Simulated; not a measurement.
System: MgF$_{2}$, charge 1, doublet. MgF2+ (parent SMILES [Mg]([F])[F], doublet).
B3LYP-D3(BJ)/def2-TZVP minimum from the program:
```xyz
3

Mg     0.0000     0.0000     0.0000
F      0.0000     0.0000    -1.8356
F      0.0000     0.0000     1.8356
```
Charge +1, spin multiplicity 2.

Total energies in def2-TZVPP, 15 correlated electrons, 7 frozen orbitals. UHF or UKS for unpaired electrons; spin-orbit terms are left out. Correlated methods leave the cores frozen. No relativity. The spin of F2Mg+ (parent SMILES [F][Mg][F], doublet) was assumed, and the state is the lowest solution found for it.

| method | program | energy (Eh) | minus CCSDT(Q) (mEh) |
|---|---|---|---|
| HF | unnamed code | -398.26853 | 498.82 |
| MP2 | unnamed code | -398.74525 | 22.10 |
| CCSD | unnamed code | -398.75418 | 13.16 |
| CCSD(T) | unnamed code | -398.76570 | 1.65 |
| CCSDT(Q) | unnamed code | -398.76734 | 0.00 |

Rough core times of the program's runs on a shared machine: CCSD(T) 3 min, CCSDT(Q) 50 min.
